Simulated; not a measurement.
Reaction (hydrogenolysis of the Si–F bond): `C[C@@H]1N[Si@@H]1F` + H₂ → `CC1N[SiH2]1` + H–F

Calculated with an electronic-structure code (gas phase, PBE0-D4/def2-TZVP geometries, no zero-point term in ΔE). CCSD(T)/CBS is the MP2 limit (def2-TZVPP, def2-QZVPP) plus CCSD(T) − MP2 in def2-TZVPP, frozen cores. This one scheme is used for every species. DFT in def2-TZVPP.

```
             species  CAM-B3LYP energy (Eh)
`C[C@@H]1N[Si@@H]1F`             -523.97097
                  H₂               -1.17158
       `CC1N[SiH2]1`             -424.62770
                 H–F             -100.46747
```

(1) Work out ΔE.

Largest T1 diagnostic among the species: 0.012.

## Answers

(1) ΔE = (-424.62770) + (-100.46747) − (-523.97097) − (-1.17158) = 0.04738 Eh = +1.29 eV. CCSD(T)/CBS gives +1.22 eV.

At CCSD(T), def2-SVP lies −0.16 eV from the extrapolated value and def2-TZVPP −0.02 eV. Leaving LDA and LC-ωPBE aside and taking each functional with its dispersion term where it has one, the values, not all of them listed here, spread over 0.15 eV, from HSE06-D4 to r2SCAN-D4.

Wall-clock times of runs on species here (2 to 11 atoms): CCSD(T)/def2-QZVPP single point (2 runs), 0.15 to 0.75 s each on 2 threads; CCSD(T)/def2-TZVPP single point (4 runs), 0.1 s to 8 min each on 2 to 4 threads. The processor was Arm Neoverse V1 (where recorded). Some hosts were shared, and the program was a development build.
